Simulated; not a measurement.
Reactions of `[AlH2][O]CS[SiH3]`.

Computed with an electronic-structure code on PBE0-D4/def2-TZVP structures; ΔE is electronic, products minus reactants. CCSD(T)/CBS adds triple-zeta CCSD(T) − MP2 to the extrapolated MP2 energy (def2 sets, frozen cores). This one scheme is used for every species. DFT in def2-TZVPP. B3LYP here is the variant with VWN-RPA as its local correlation; programs differ in this. For Ge outer-core shells are correlated without core-valence functions, which leaves a few kJ/mol of doubt a bond. Scalar relativity is left out up to krypton. Each species was taken in one conformer, which may not be the lowest. Close contacts that the SMILES don't draw, and that count in the energies: S···Al 2.50 Å in `[AlH2][O]CS[SiH3]`; S···Al 2.54 Å in `[AlH2][O]CS`.

```
                                                                                reaction  B3LYP-D4 (eV)  CCSD(T)/CBS(def2) (eV)
       `[AlH2][O]CS[SiH3]` + `O[Si](Cl)(Cl)Cl` → `[SiH3]O[Si](Cl)(Cl)Cl` + `[AlH2][O]CS`          -0.54                   -0.50
                                  `[AlH2][O]CS[SiH3]` + HCl → `[AlH2][Cl]` + `OCS[SiH3]`          -0.07                   -0.08
`[AlH2][O]CS[SiH3]` + `[OH][GeH]([OH])[OH]` → `[OH][GeH]([OH])[O][SiH3]` + `[AlH2][O]CS`          -0.48                   -0.45
`[AlH2][O]CS[SiH3]` + `C[O][GeH]([OH])[Cl]` → `C[O][GeH]([Cl])[O][SiH3]` + `[AlH2][O]CS`          -0.49                   -0.47
```

Largest T1 diagnostic: 0.013, for `[AlH2][O]CS[SiH3]`.

Wall times of runs on species here (2 to 13 atoms): PBE0-D4/def2-TZVPP single point (11 runs), 0.2 to 6 s each on 2 to 4 threads, plus one NVIDIA H100 GPU for 2 of the runs; PBE0-D4/def2-TZVP vibrational analysis (7 runs), 1.5 s to 3.9 min each on 2 to 4 threads. They ran on various AMD EPYC, Arm Neoverse and Intel Xeon processors (where recorded). Some hosts and some GPUs were shared with other jobs. The program was a development build.
